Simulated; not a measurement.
Species: Pt2+. Configuration: [Kr] 4d10 4f14 5s2 5p5 5d8 6d1 (not the ground configuration).

Calculated with a radial shooting solver on a logarithmic mesh with Libxc functionals: Dirac Kohn-Sham, PBE, spin-unpolarised, spherical densities, finite nucleus; open shells fill j = l - 1/2 first; Fermi nuclear charge, rms radius 5.427 fm.

Energy parts (Ry):
| part | energy |
|---|---|
| total | -36878.6515 |
| kinetic | 42167.9858 |
| electron-nucleus | -92537.7048 |
| Hartree | 14203.0817 |
| exchange-correlation | -712.0142 |

Orbitals (lengths in bohr, moments of r in powers of bohr; r(90%) holds 90 % of the orbital's charge):
orbital  occ.  eigenvalue (Ry)  r(90%)  small-component weight
1s1/2       2        -5755.271  0.0313                8.75e-02
2s1/2       2        -1012.234   0.112                2.00e-02
2p1/2       2        -970.5461  0.0984                2.01e-02
2p3/2       4        -843.4731   0.110                1.79e-02
3s1/2       2        -239.5085   0.275                6.66e-03
3p1/2       2        -220.7289   0.266                6.61e-03
3p3/2       4        -192.7958   0.288                5.98e-03
3d3/2       4        -161.4209   0.261                5.86e-03
3d5/2       6        -155.3997   0.267                5.69e-03
4s1/2       2        -53.27005   0.596                2.24e-03
4p1/2       2        -45.28959   0.607                2.15e-03
4p3/2       4        -38.63723   0.656                1.91e-03
4d3/2       4        -25.54140   0.690                1.71e-03
4d5/2       6        -24.30383   0.706                1.65e-03
4f5/2       6         -7.57377   0.825                1.27e-03
4f7/2       8         -7.31927   0.836                1.24e-03
5s1/2       2         -9.68850    1.35                5.58e-04
5p1/2       2         -7.11987    1.48                4.78e-04
5p3/2       3         -5.99138    1.62                4.08e-04
5d3/2       4         -2.51493    2.20                2.42e-04
5d5/2       4         -2.39132    2.27                2.28e-04
6d3/2       1         -0.68577    6.55                2.87e-05
6d5/2       0         -0.67425    6.65                2.81e-05

The highest occupied level is 6d3/2 at -9.330 eV. The electron density at the nucleus is 1.974e+06 e/bohr^3. Summed over all electrons, <r^2> = 61.35 bohr^2, which gives a Langevin (diamagnetic) susceptibility term of -48.6 x 10^-6 cm^3/mol. The density falls to 0.001 e/bohr^3 at r = 4.67 bohr.

Cost: the run behind this needed 0.17 s (wall time) on one thread (processor not recorded).
